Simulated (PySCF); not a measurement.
Isomers of C4H8FNSi.

All values: PBE0/pcSseg-1 (PySCF) at GFN2-xTB geometries, gas phase, one conformer each.

Question: Rank by HOMO energy, highest first.
A. `[N:1]#[C:2][CH2:3][CH2:4][C@@H:5]([F:6])[SiH3:7]` with C2–C3–C4–C5 67°, C3–C4–C5–F6 64°
B. `[N:1]#[C:2][CH2:3][C@H:4]([SiH3:5])[CH2:6][F:7]` with C2–C3–C4–Si5 -171°, C3–C4–C6–F7 70°
C. `[CH2:1]=[CH:2][C:3](=[CH2:4])[Si@H:5]([NH2:6])[F:7]` with C1–C2–C3–C4 176°, C2–C3–Si5–N6 -69°, C3–Si5–N6–H -164° and 52°

Answer: C (-7.07 eV), A (-8.67 eV), B (-9.08 eV).

Question: Rank by the lowest Hirshfeld charge on any atom, lowest value first.
A. `[CH3:1][C@H:2]([F:3])[CH2:4][SiH2:5][C:6]#[N:7]` with C1–C2–C4–Si5 169°, C2–C4–Si5–C6 174°
B. `[N:1]#[C:2][CH2:3][CH2:4][C@@H:5]([F:6])[SiH3:7]` with C2–C3–C4–C5 67°, C3–C4–C5–F6 64°
C. `[CH2:1]=[CH:2][C:3](=[CH2:4])[Si@H:5]([NH2:6])[F:7]` with C1–C2–C3–C4 176°, C2–C3–Si5–N6 -69°, C3–Si5–N6–H -164° and 52°

Answer: C (-0.317 e), B (-0.231 e), A (-0.204 e).

Question: Rank by the highest Hirshfeld charge on any atom, highest value first.
A. `[N:1]#[C:2][CH2:3][C@H:4]([SiH3:5])[CH2:6][F:7]` with C2–C3–C4–Si5 -171°, C3–C4–C6–F7 70°
B. `[CH3:1][C@H:2]([F:3])[CH2:4][SiH2:5][C:6]#[N:7]` with C1–C2–C4–Si5 169°, C2–C4–Si5–C6 174°
C. `[CH2:1]=[CH:2][C:3](=[CH2:4])[Si@H:5]([NH2:6])[F:7]` with C1–C2–C3–C4 176°, C2–C3–Si5–N6 -69°, C3–Si5–N6–H -164° and 52°

Answer: C (+0.449 e), B (+0.388 e), A (+0.317 e).

All values together:

```csv
SMILES,μ (D),HOMO (eV),LUMO (eV),lowest IAO charge (e),highest IAO charge (e),lowest Hirshfeld charge (e),highest Hirshfeld charge (e)
C=CC(=C)[Si@H](N)F,2.20,-7.07,-1.08,-0.850 (N),+1.303 (Si),-0.317 (N),+0.449 (Si)
N#CC[C@H]([SiH3])CF,3.34,-9.08,0.12,-0.377 (C),+0.595 (Si),-0.230 (N),+0.317 (Si)
C[C@H](F)C[SiH2]C#N,3.89,-9.19,-0.32,-0.550 (C),+0.766 (Si),-0.204 (N),+0.388 (Si)
N#CCC[C@@H](F)[SiH3],3.49,-8.67,0.29,-0.336 (F),+0.598 (Si),-0.231 (N),+0.320 (Si)
```

Conformers: `[CH2:1]=[CH:2][C:3](=[CH2:4])[Si@H:5]([NH2:6])[F:7]` with C1–C2–C3–C4 176°, C2–C3–Si5–N6 -69°, C3–Si5–N6–H -164° and 52°; `[N:1]#[C:2][CH2:3][C@H:4]([SiH3:5])[CH2:6][F:7]` with C2–C3–C4–Si5 -171°, C3–C4–C6–F7 70°; `[CH3:1][C@H:2]([F:3])[CH2:4][SiH2:5][C:6]#[N:7]` with C1–C2–C4–Si5 169°, C2–C4–Si5–C6 174°; `[N:1]#[C:2][CH2:3][CH2:4][C@@H:5]([F:6])[SiH3:7]` with C2–C3–C4–C5 67°, C3–C4–C5–F6 64°.

Run times: 4 timed runs behind this (PBE0/pcSseg-1 NMR shielding; inputs of 15 atoms) needed 38 to 50 s of wall time each, on one thread of Arm Neoverse N1. The hosts were shared, so the times are rough.
